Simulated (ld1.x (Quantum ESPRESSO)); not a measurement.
# Pseudopotential generation for radium: TM, PBE, fully relativistic.

Input for ld1.x (Quantum ESPRESSO) 7.5:

```
&input
   title='Ra', zed=88., rel=2, dft='PBE', iswitch=3,
   config='[Rn] 6d0 7s1 7p0', rel_dist='average',
   nld=5, rlderiv=4.10, eminld=-3.0, emaxld=5.0, deld=0.02
 /
 &inputp
   pseudotype=2, tm=.true., lloc=-1, rcloc=3.20,
   nlcc=.false.,
   file_pseudopw='Ra.UPF', file_wfcaegen='ae.wfc', file_wfcncgen='nc.wfc', file_beta='beta', file_chi='chi'
 /
3
7S  1  0   1.00   0.00  3.65  3.65  0.0
7P  2  1   0.00   0.00  3.80  3.80  0.0
6D  3  2   0.00   0.00  3.55  3.55  0.0
 &test
   configts(1)='6d0 7s1 7p0'
 /
```

Command:

```bash
ld1.x < Ra.in > Ra.out
```

The program printed (shortened: banner, matrices, multipoles, cross overlaps and the repeated all-electron block are left out):

```
Program LD1 v.7.5
     --------------------------- All-electron run ----------------------------

     Ra
     dirac relativistic calculation

     atomic number is 88.00
     dft =PBE   lsd =0 sic =0 latt =0  beta=0.20 tr2=1.0E-14
     Exchange-correlation= PBE
                           (   1   4   3   4   0   0   0)
     mesh =1287 r(mesh) =  99.25211 a.u. xmin = -7.00 dx = 0.01250
     1 Ry =  13.60569312 eV, c = 137.03599908

     n l j   nl                  e(Ry)          e(Ha)          e(eV)
     Spin orbit split results
     1 0 0.5 1S 1( 2.00)     -7645.9849     -3822.9924   -104028.9241
     2 0 0.5 2S 1( 2.00)     -1403.9743      -701.9872    -19102.0437
     2 1 0.5 2P 1( 2.00)     -1351.5125      -675.7562    -18388.2637
     2 1 1.5 2P 1( 4.00)     -1125.3804      -562.6902    -15311.5810
     3 0 0.5 3S 1( 2.00)      -348.4872      -174.2436     -4741.4106
     3 1 0.5 3P 1( 2.00)      -324.7510      -162.3755     -4418.4623
     3 1 1.5 3P 1( 4.00)      -273.2736      -136.6368     -3718.0762
     4 0 0.5 4S 1( 2.00)       -85.7915       -42.8958     -1167.2532
     4 1 0.5 4P 1( 2.00)       -75.2625       -37.6312     -1023.9983
     4 1 1.5 4P 1( 4.00)       -62.1581       -31.0791      -845.7045
     3 2 1.5 3D 1( 4.00)      -235.2108      -117.6054     -3200.2063
     3 2 2.5 3D 1( 6.00)      -224.5423      -112.2711     -3055.0535
     5 0 0.5 5S 1( 2.00)       -18.1557        -9.0778      -247.0204
     5 1 0.5 5P 1( 2.00)       -14.2466        -7.1233      -193.8346
     5 1 1.5 5P 1( 4.00)       -11.3735        -5.6867      -154.7440
     4 2 1.5 4D 1( 4.00)       -45.2507       -22.6254      -615.6674
     4 2 2.5 4D 1( 6.00)       -42.8180       -21.4090      -582.5682
     6 0 0.5 6S 1( 2.00)        -2.9697        -1.4848       -40.4046
     5 2 1.5 5D 1( 4.00)        -5.7171        -2.8586       -77.7856
     5 2 2.5 5D 1( 6.00)        -5.3094        -2.6547       -72.2387
     4 3 2.5 4F 1( 6.00)       -20.6892       -10.3446      -281.4911
     4 3 3.5 4F 1( 8.00)       -20.0844       -10.0422      -273.2620
     6 1 0.5 6P 1( 2.00)        -1.9368        -0.9684       -26.3516
     6 1 1.5 6P 1( 4.00)        -1.5198        -0.7599       -20.6781
     6 2 1.5 6D 1( 0.00)        -0.4633        -0.2317        -6.3040
     6 2 2.5 6D 1( 0.00)        -0.4388        -0.2194        -5.9703
     7 0 0.5 7S 1( 1.00)        -0.5657        -0.2828        -7.6967
     7 1 0.5 7P 1( 0.00)        -0.3774        -0.1887        -5.1343
     7 1 1.5 7P 1( 0.00)        -0.3303        -0.1651        -4.4934
     Averaged results
     1 0     1S 1( 2.00)     -7645.9849     -3822.9924   -104028.9241
     2 0     2S 1( 2.00)     -1403.9743      -701.9872    -19102.0437
     2 1     2P 1( 6.00)     -1200.7578      -600.3789    -16337.1419
     3 0     3S 1( 2.00)      -348.4872      -174.2436     -4741.4106
     3 1     3P 1( 6.00)      -290.4327      -145.2164     -3951.5382
     4 0     4S 1( 2.00)       -85.7915       -42.8958     -1167.2532
     4 1     4P 1( 6.00)       -66.5262       -33.2631      -905.1357
     3 2     3D 1(10.00)      -228.8097      -114.4049     -3113.1146
     5 0     5S 1( 2.00)       -18.1557        -9.0778      -247.0204
     5 1     5P 1( 6.00)       -12.3312        -6.1656      -167.7742
     4 2     4D 1(10.00)       -43.7911       -21.8955      -595.8079
     6 0     6S 1( 2.00)        -2.9697        -1.4848       -40.4046
     5 2     5D 1(10.00)        -5.4725        -2.7363       -74.4574
     4 3     4F 1(14.00)       -20.3436       -10.1718      -276.7888
     6 1     6P 1( 6.00)        -1.6588        -0.8294       -22.5693
     6 2     6D 1( 0.00)        -0.4486        -0.2243        -6.1038
     7 0     7S 1( 1.00)        -0.5657        -0.2828        -7.6967
     7 1     7P 1( 0.00)        -0.3460        -0.1730        -4.7070

     final scf error:  2.7E-15 reached in  26 iterations

     Etot =  -50100.164840 Ry,  -25050.082420 Ha, -681647.468220 eV

     Ekin =   60101.799797 Ry,   30050.899898 Ha,  817726.644174 eV
     Encl = -128184.771662 Ry,  -64092.385831 Ha,-1744042.666279 eV
     Eh   =   18865.962219 Ry,    9432.981110 Ha,  256684.492424 eV
     Exc  =    -883.155193 Ry,    -441.577597 Ha,  -12015.938538 eV

     normalization and overlap integrals

     s(1S/1S) =  1.000000  <r> =   0.0145  <r2> =    0.0003  r(max) =   0.0087
     s(2S/2S) =  1.000000  <r> =   0.0604  <r2> =    0.0044  r(max) =   0.0516
     s(2P/2P) =  1.000000  <r> =   0.0492  <r2> =    0.0031  r(max) =   0.0382
     s(2P/2P) =  1.000000  <r> =   0.0589  <r2> =    0.0042  r(max) =   0.0461
     s(3S/3S) =  1.000000  <r> =   0.1571  <r2> =    0.0284  r(max) =   0.1455
     s(3P/3P) =  1.000000  <r> =   0.1480  <r2> =    0.0256  r(max) =   0.1350
     s(3P/3P) =  1.000000  <r> =   0.1655  <r2> =    0.0318  r(max) =   0.1530
     s(4S/4S) =  1.000000  <r> =   0.3436  <r2> =    0.1334  r(max) =   0.3280
     s(4P/4P) =  1.000000  <r> =   0.3429  <r2> =    0.1340  r(max) =   0.3239
     s(4P/4P) =  1.000000  <r> =   0.3786  <r2> =    0.1628  r(max) =   0.3580
     s(3D/3D) =  1.000000  <r> =   0.1431  <r2> =    0.0240  r(max) =   0.1177
     s(3D/3D) =  1.000000  <r> =   0.1484  <r2> =    0.0257  r(max) =   0.1222
     s(5S/5S) =  1.000000  <r> =   0.7322  <r2> =    0.5997  r(max) =   0.6857
     s(5P/5P) =  1.000000  <r> =   0.7682  <r2> =    0.6631  r(max) =   0.7119
     s(5P/5P) =  1.000000  <r> =   0.8494  <r2> =    0.8105  r(max) =   0.7868
     s(4D/4D) =  1.000000  <r> =   0.3779  <r2> =    0.1647  r(max) =   0.3448
     s(4D/4D) =  1.000000  <r> =   0.3888  <r2> =    0.1742  r(max) =   0.3535
     s(6S/6S) =  1.000000  <r> =   1.6762  <r2> =    3.1426  r(max) =   1.5260
     s(5D/5D) =  1.000000  <r> =   0.9791  <r2> =    1.0925  r(max) =   0.8695
     s(5D/5D) =  1.000000  <r> =   1.0102  <r2> =    1.1631  r(max) =   0.8915
     s(4F/4F) =  1.000000  <r> =   0.3850  <r2> =    0.1749  r(max) =   0.3081
     s(4F/4F) =  1.000000  <r> =   0.3907  <r2> =    0.1799  r(max) =   0.3120
     s(6P/6P) =  1.000000  <r> =   1.9098  <r2> =    4.1074  r(max) =   1.6865
     s(6P/6P) =  1.000000  <r> =   2.1590  <r2> =    5.2554  r(max) =   1.8873
     s(6D/6D) =  1.000000  <r> =   3.4979  <r2> =   14.2516  r(max) =   2.7806
     s(6D/6D) =  1.000000  <r> =   3.6481  <r2> =   15.4905  r(max) =   2.8868
     s(7S/7S) =  1.000000  <r> =   4.3070  <r2> =   20.7506  r(max) =   3.8484
     s(7P/7P) =  1.000000  <r> =   5.2979  <r2> =   31.4169  r(max) =   4.7005
     s(7P/7P) =  1.000000  <r> =   5.8534  <r2> =   38.2544  r(max) =   5.2602

     ------------------------ End of All-electron run ------------------------

     --------------------- Generating NC pseudopotential ---------------------

      Generating local potential from pseudized AE potential:
      Matching radius rcloc =   3.2000

      Local pseudo, rcloc= 3.231 Estimated cut-off energy=     2.27 Ry

     Fully relativistic calculation: |psi|^2

     Wfc 7S LC norm =  0.99996643 SC norm =  0.00003219 missing  0.00000138

     Wfc 7P LC norm =  0.99997813 SC norm =  0.00002168 missing  0.00000019

     Wfc 7P LC norm =  0.99998160 SC norm =  0.00001626 missing  0.00000214

     Wfc 6D LC norm =  0.99995237 SC norm =  0.00004760 missing  0.00000003

     Wfc 6D LC norm =  0.99995643 SC norm =  0.00004129 missing  0.00000228

      Wfc   7S  rcut= 3.661  Using Troullier-Martins method

      Wfc   7P  rcut= 3.753  Using Troullier-Martins method

      Wfc   7P  rcut= 3.753  Using Troullier-Martins method

      Wfc   6D  rcut= 3.570  Using Troullier-Martins method

      Wfc   6D  rcut= 3.570  Using Troullier-Martins method

     ------------------- End of pseudopotential generation -------------------

     Computing logarithmic derivative in   4.12239
     Computing logarithmic derivative in   4.12239
     Computing the partial wave expansion
     R is outside the sphere for l=    0 j= 0.50
     R is outside the sphere for l=    1 j= 0.50
     R is outside the sphere for l=    1 j= 1.50
     R is outside the sphere for l=    2 j= 1.50
     R is outside the sphere for l=    2 j= 2.50

     ---------------------- Testing the pseudopotential ----------------------

     Ra
     dirac relativistic calculation

     atomic number is 88.00   valence charge is  2.00
     dft =PBE   lsd =0 sic =0 latt =0  beta=0.20 tr2=1.0E-14
     mesh =1287 r(mesh) =  99.25211 xmin = -7.00 dx = 0.01250

     n l  j  nl             e AE (Ry)       e PS (Ry)    De AE-PS (Ry)
     3 2 1.5 6D   1( 0.00)       -0.46334       -0.46334       -0.00000
     3 2 2.5 6D   1( 0.00)       -0.43881       -0.43881        0.00000
     1 0 0.5 7S   1( 1.00)       -0.56570       -0.56570        0.00000
     2 1 0.5 7P   1( 0.00)       -0.37736       -0.37736       -0.00000
     2 1 1.5 7P   1( 0.00)       -0.33026       -0.33026       -0.00000

     eps = 1.6E-15  iter =  6

     Etot =  -50100.164840 Ry,  -25050.082420 Ha, -681647.468220 eV
     Etotps =    -0.715576 Ry,      -0.357788 Ha,      -9.735909 eV

     Ekin =       0.162450 Ry,       0.081225 Ha,       2.210244 eV
     Encl =      -1.139922 Ry,      -0.569961 Ha,     -15.509435 eV
     Ehrt =       0.208023 Ry,       0.104011 Ha,       2.830291 eV
     Ecxc =      -0.202385 Ry,      -0.101193 Ha,      -2.753588 eV
     Epseu=       0.256259 Ry,       0.128129 Ha,       3.486579 eV

     ---------------------- End of pseudopotential test ----------------------
```

Note: ghost states, extra bound levels that the all-electron valence spectrum of the same l lacks: s at -22.1 eV, p3/2 at -6.5 eV, p1/2 at -4.1 eV. A true bound ghost makes a file unfit for plane-wave use.

Generation and configuration tests took about 6.9 s on one core of a shared server CPU.
